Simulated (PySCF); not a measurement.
CH4Cl2OSn, singlet, geometry from GFN2-xTB (such geometries of metal compounds can be far from the true shape) (all electrons, no relativity); CASSCF(10,9)/STO-3G in PySCF.

This input is right and runs as meant.

Input for PySCF:
```python
from pyscf import gto, scf, mcscf
import numpy

mol = gto.M(
    atom='''
C     2.152855   -1.021226   -0.087139
Sn    0.130576   -0.191007   -0.074558
O    -1.015289   -1.493100   -1.024894
Cl   -0.139874    1.815721   -1.199443
Cl   -0.844585    0.089135    2.009649
H     2.350232   -1.437528    0.893205
H     2.843848   -0.218913   -0.317325
H     2.172863   -1.789748   -0.849810
H    -1.954769   -1.313847   -1.049672
''',
    basis='sto-3g',
    charge=0,
    spin=0,
    verbose=4,
)

mf = scf.RHF(mol)
mf.kernel()
mc = mcscf.CASSCF(mf, 9, 10)
mc.fix_spin_(ss=0.0)
mc.kernel()
occ = numpy.linalg.eigvalsh(mc.fcisolver.make_rdm1(mc.ci, mc.ncas, mc.nelecas))[::-1]
ss = mc.fcisolver.spin_square(mc.ci, mc.ncas, mc.nelecas)[0]
print('natural occupations', occ.round(4), ' <S^2>', round(ss, 4))
```

It converges to -6986.28666 Eh.

Edit:
```diff
 mf.kernel()
-mc = mcscf.CASSCF(mf, 9, 10)
+mc = mcscf.CASSCF(mf, 60, 10)
 mc.fix_spin_(ss=0.0)
```

Problem. What does the program do after this edit?

Solution. The active space reaches past the basis. The run stops with an error: `AssertionError`.

Edit:
```diff
 mf.kernel()
-mc = mcscf.CASSCF(mf, 9, 10)
+mc = mcscf.CASSCF(mf, 10, 9)
 mc.fix_spin_(ss=0.0)
```

Problem. What happens when this is run?

Solution. The numbers of orbitals and electrons are swapped; PySCF takes orbitals first. The run stops with an error: `AssertionError`.
